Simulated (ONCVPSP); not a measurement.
# Scattering properties, ONCV potential for praseodymium

praseodymium, optimised norm-conserving Vanderbilt (ONCV), made with ONCVPSP 4.0.1 (PBE, scalar-relativistic). Core [Kr] 4d10, reference 4f3 5s2 5p6 6s1.75 6p0.25. Waves: 5s+6s: rc 2.60 bohr, ncon 4, nbas 8, qcut 5.9 1/bohr, 2 projectors; 5p+6p: rc 3.50 bohr, ncon 4, nbas 9, qcut 3.6 1/bohr, 2 projectors; d scattering state at 0.19 Ha: rc 2.70 bohr, ncon 3, nbas 6, qcut 3.2 1/bohr, 2 projectors, debl 2.5 Ha; 4f: rc 1.00 bohr, ncon 4, nbas 9, qcut 19 1/bohr, 2 projectors, debl 3.2 Ha. Local part: polynomial inside 0.80 bohr (lpopt 5, dvloc0 4 Ha). Core correction: Teter function, fcfact 5, rcfact 1.8.

In the d channel the program set the typed energies aside and used 0.050, 2.550 Ha.

The phase is arctan(r·R′/R) of the radial function R(r), unwrapped; energies in Ha, scanned from -3 to 5 Ha. A pole is an energy at which the radial function vanishes at the test radius. The pseudo phase is shifted by a multiple of π to meet the all-electron one at the reference energy, and phase errors are pseudo minus all-electron; the curves can meet again beyond the range given. Levels narrower than the energy grid can be missing from the lists of poles.

Q: For each channel, where are the poles, and over which energies does the pseudopotential scatter like the atom?

A:

```
channel  radius (bohr)  reference energy (Ha)  poles, all-electron      poles, pseudo  unbroken range about the reference energy with phases within 0.05 rad  phase error 1 Ha above the reference energy (rad)
      s           2.63                  -0.13          -1.32, 2.38  -1.32, 2.32, 4.76                                                              below 3.2                                             -0.001
      p           3.55                  -0.05    -0.77, 1.11, 3.89  -0.77, 1.10, 2.81                                                              below 1.7                                             -0.002
      d           2.74                   0.05           0.54, 3.97         0.55, 4.01                                                        the whole range                                             +0.002
      f           1.02                  -0.06                 2.65               2.65                                                        the whole range                                             +0.000
```

Note: ghosts flagged at negative energy: s at -398.7 eV, p at -862.0 eV, d at -258.0 eV; no localised positive-energy state flagged. A true bound ghost makes a file unfit for plane-wave use.

Phases in the f channel:

```
E (Ha)  all-electron  pseudo
 -2.98         0.773   0.773
 -2.76         0.707   0.707
 -2.54         0.628   0.628
 -2.32         0.533   0.533
 -2.10         0.420   0.420
 -1.88         0.286   0.286
 -1.66         0.131   0.131
 -1.44        -0.044  -0.044
 -1.22        -0.230  -0.230
 -1.00        -0.415  -0.415
 -0.78        -0.588  -0.588
 -0.56        -0.742  -0.742
 -0.34        -0.875  -0.875
 -0.12        -0.987  -0.987
  0.10        -1.080  -1.080
  0.32        -1.159  -1.159
  0.54        -1.226  -1.226
  0.76        -1.283  -1.283
  0.98        -1.333  -1.333
  1.20        -1.376  -1.376
  1.42        -1.414  -1.414
  1.64        -1.448  -1.448
  1.86        -1.479  -1.479
  2.08        -1.507  -1.507
  2.30        -1.533  -1.533
  2.52        -1.557  -1.557
  2.74        -1.580  -1.580
  2.96        -1.602  -1.602
  3.18        -1.623  -1.623
  3.40        -1.643  -1.643
  3.62        -1.663  -1.663
  3.84        -1.683  -1.683
  4.06        -1.702  -1.702
  4.28        -1.722  -1.722
  4.50        -1.742  -1.742
  4.72        -1.762  -1.762
  4.94        -1.784  -1.784
```

Cost: the ONCVPSP run behind this took 6.1 s of wall time on one thread (processor not recorded).
